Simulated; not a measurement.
Reaction (redistribution): `C[O][Mg][Cl]` + `[CH3][W](=[O])(=[O])[Cl]` → `C[O][Mg][CH3]` + `[O]=[W](=[O])([Cl])[Cl]`

Gas-phase electronic energies from the program, PBE0-D4/def2-TZVP geometries. CCSD(T)/CBS is the MP2 limit (def2-TZVPP, def2-QZVPP) plus CCSD(T) − MP2 in def2-TZVPP, frozen cores. Functionals use def2-TZVPP. def2 core potentials past Kr. For Mg, W outer-core shells are correlated without core-valence functions, which leaves a few kJ/mol of doubt a bond. Each species was taken in one conformer, which may not be the lowest.

`C[O][Mg][Cl]`:

```xyz
7

C     0.018   -1.221    0.126
O     0.002    0.150   -0.015
Mg   -0.026    1.889   -0.195
Cl   -0.060    4.053   -0.419
H     0.584   -1.705   -0.682
H     0.480   -1.524    1.076
H    -0.997   -1.642    0.110
```

`[CH3][W](=[O])(=[O])[Cl]`:

Z-matrix (Å, degrees):
```
C
W 1 2.099
H 1 1.094 2 109.1
H 1 1.094 2 109.1 3 -119.9
H 1 1.092 2 111.3 3 120.0
O 2 1.697 1 104.8 3 -177.0
O 2 1.697 1 104.8 3 -62.9
Cl 2 2.268 1 111.2 3 60.0
```

`C[O][Mg][CH3]`:

Cartesian coordinates in Å:
```
C 1.750 1.614 -0.873
O 0.802 0.737 -0.400
Mg -0.418 -0.387 0.209
C -1.849 -1.706 0.922
H 1.377 2.200 -1.726
H 2.063 2.334 -0.102
H 2.657 1.093 -1.213
H -2.806 -1.578 0.407
H -2.033 -1.560 1.991
H -1.542 -2.747 0.784
```

`[O]=[W](=[O])([Cl])[Cl]`:

Z-matrix (Å, degrees):
```
W
O 1 1.692
Cl 1 2.254 2 109.1
Cl 1 2.254 2 109.2 3 124.4
O 1 1.692 2 106.7 3 -117.8
```

```csv
level,ΔE (kJ/mol),difference from CCSD(T)/CBS
PBE-D4,70.7,-14.4
r2SCAN0-D4,90.9,5.8
BHLYP-D4,94.2,9.1
ωB97X-V,89.5,4.4
ωB97M-V,85.9,0.8
PBE,70.6,-14.5
BLYP,72.1,-13.0
r2SCAN,83.0,-2.1
PBE0,82.6,-2.5
r2SCAN0,90.7,5.6
CAM-B3LYP,86.8,1.7
CCSD/def2-SVP,106.5,21.4
CCSD/def2-TZVPP,93.0,7.9
SCS-MP2/def2-QZVPP,79.8,-5.3
MP2/CBS(def2),73.6,-11.5
CCSD/CBS(def2),93.2,8.1
CCSD(T)/CBS,85.1,0
```

Largest T1 diagnostic among the species: 0.023, so the coupled-cluster value is less sure than usual.

At CCSD(T), def2-SVP lies +14.9 kJ/mol from the extrapolated value and def2-TZVPP −0.2 kJ/mol. From PBE to PBE0 (25 % exact exchange), in def2-TZVPP and without D4, ΔE moves by +12.0 kJ/mol.

CCSD(T)/CBS has its own doubt, a few kJ/mol and more with outer-core shells, so smaller differences from it don't rank the levels.

Wall times of runs on species here (5 to 10 atoms): PBE-D4/def2-TZVPP single point (4 runs), 0.85 to 4.3 s each; PBE0-D4/def2-TZVPP single point (4 runs), 0.8 to 5.5 s each; CCSD(T)/def2-SVP single point (4 runs), 0.9 to 17 s each; wB97M-V/def2-TZVPP single point (4 runs), 2.7 to 21 s each; PBE0-D4/def2-TZVP relaxation (4 runs), 6.5 to 75 s each; CCSD(T)/def2-TZVPP single point (4 runs), 12 s to 6.7 min each. They ran on 2 to 4 threads of various Arm Neoverse and Intel Xeon processors (where recorded). Some hosts were shared with other jobs. The program was a development build.
